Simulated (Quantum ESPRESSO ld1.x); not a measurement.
ld1.x (Quantum ESPRESSO 7.5) input

```
 &input
    zed=84.0,
    iswitch=1,
    rel=2,
    dft='REVPBE',
    config='[Hg] 6p2 7s1',
    dx=0.01,
    rmax=200,
    rel_dist='energy',
    verbosity='high',
    lsmall=.true.,
    prefix='ld1',
    max_out_wfc=37,
    file_charge='ld1.rho',
 /
```

It prints (banner and zero overlaps left out):

```
     Program LD1 v.7.5 starts

     --------------------------- All-electron run ----------------------------

     dirac relativistic calculation

     atomic number is 84.00
     dft =REVPBE   lsd =0 sic =0 latt =0  beta=0.20 tr2=1.0E-14
     Exchange-correlation= REVPBE
                           (   1   4   4   4   0   0   0)
     mesh =1773 r(mesh) = 198.18148 a.u. xmin = -8.00 dx = 0.01000
     1 Ry =  13.60569312 eV, c = 137.03599908

     n l j   nl                  e(Ry)          e(Ha)          e(eV)
     Spin orbit split results
     1 0 0.5 1S 1( 2.00)   -6844.779355385   -3422.389677693 -93127.9674040
     2 0 0.5 2S 1( 2.00)   -1234.865548761    -617.432774380 -16801.2017046
     2 1 0.5 2P 1( 2.00)   -1186.737007053    -593.368503526 -16146.3795357
     2 1 1.5 2P 1( 4.00)   -1006.157087988    -503.078543994 -13689.4645727
     3 0 0.5 3S 1( 2.00)    -300.287408353    -150.143704177  -4085.6183268
     3 1 0.5 3P 1( 2.00)    -278.577207795    -139.288603897  -3790.2360003
     3 1 1.5 3P 1( 4.00)    -238.003097158    -119.001548579  -3238.1971023
     4 0 0.5 4S 1( 2.00)     -70.477715076     -35.238857538   -958.8981633
     4 1 0.5 4P 1( 2.00)     -61.003257919     -30.501628959   -829.9916067
     4 1 1.5 4P 1( 4.00)     -50.938616460     -25.469308230   -693.0551837
     3 2 1.5 3D 1( 4.00)    -202.674606645    -101.337303323  -2757.5285018
     3 2 2.5 3D 1( 6.00)    -194.109873069     -97.054936534  -2640.9993651
     5 0 0.5 5S 1( 2.00)     -13.425253223      -6.712626612   -182.6598755
     5 1 0.5 5P 1( 2.00)     -10.095264612      -5.047632306   -137.3530723
     5 1 1.5 5P 1( 4.00)      -8.103194012      -4.051597006   -110.2495710
     4 2 1.5 4D 1( 4.00)     -35.592372302     -17.796186151   -484.2588951
     4 2 2.5 4D 1( 6.00)     -33.714921657     -16.857460828   -458.7148777
     6 0 0.5 6S 1( 2.00)      -2.014263777      -1.007131889    -27.4054548
     5 2 1.5 5D 1( 4.00)      -3.419555460      -1.709777730    -46.5254222
     5 2 2.5 5D 1( 6.00)      -3.166098784      -1.583049392    -43.0769685
     4 3 2.5 4F 1( 6.00)     -13.758735480      -6.879367740   -187.1971327
     4 3 3.5 4F 1( 8.00)     -13.319423090      -6.659711545   -181.2199831
     6 1 0.5 6P 1( 2.00)      -1.267217846      -0.633608923    -17.2413771
     6 1 1.5 6P 1( 0.00)      -1.044008355      -0.522004177    -14.2044573
     7 0 0.5 7S 1( 1.00)      -0.476013323      -0.238006662     -6.4764912
     Averaged results
     1 0     1S 1( 2.00)   -6844.779355385   -3422.389677693 -93127.9674040
     2 0     2S 1( 2.00)   -1234.865548761    -617.432774380 -16801.2017046
     2 1     2P 1( 6.00)   -1066.350394343    -533.175197171 -14508.4362270
     3 0     3S 1( 2.00)    -300.287408353    -150.143704177  -4085.6183268
     3 1     3P 1( 6.00)    -251.527800703    -125.763900352  -3422.2100683
     4 0     4S 1( 2.00)     -70.477715076     -35.238857538   -958.8981633
     4 1     4P 1( 6.00)     -54.293496946     -27.146748473   -738.7006580
     3 2     3D 1(10.00)    -197.535766499     -98.767883250  -2687.6110198
     5 0     5S 1( 2.00)     -13.425253223      -6.712626612   -182.6598755
     5 1     5P 1( 6.00)      -8.767217545      -4.383608772   -119.2840715
     4 2     4D 1(10.00)     -34.465901915     -17.232950957   -468.9324847
     6 0     6S 1( 2.00)      -2.014263777      -1.007131889    -27.4054548
     5 2     5D 1(10.00)      -3.267481455      -1.633740727    -44.4563500
     4 3     4F 1(14.00)     -13.507699828      -6.753849914   -183.7816187
     6 1     6P 1( 2.00)      -1.118411518      -0.559205759    -15.2167639
     7 0     7S 1( 1.00)      -0.476013323      -0.238006662     -6.4764912

     final scf error:  3.8E-15 reached in  35 iterations

     Etot =  -44495.358285 Ry,  -22247.679143 Ha, -605390.190225 eV

     Ekin =   52303.715667 Ry,   26151.857834 Ha,  711628.304562 eV
     Encl = -112968.437451 Ry,  -56484.218725 Ha,-1537013.892538 eV
     Eh   =   16983.734340 Ry,    8491.867170 Ha,  231075.477512 eV
     Exc  =    -814.370842 Ry,    -407.185421 Ha,  -11080.079761 eV
```

Run on one thread of a shared host, so times are rough (Intel(R) Xeon(R) Processor @ 2.60GHz): 0.81 s of CPU time, 0.85 s wall, 35 iterations on 1773 mesh points.
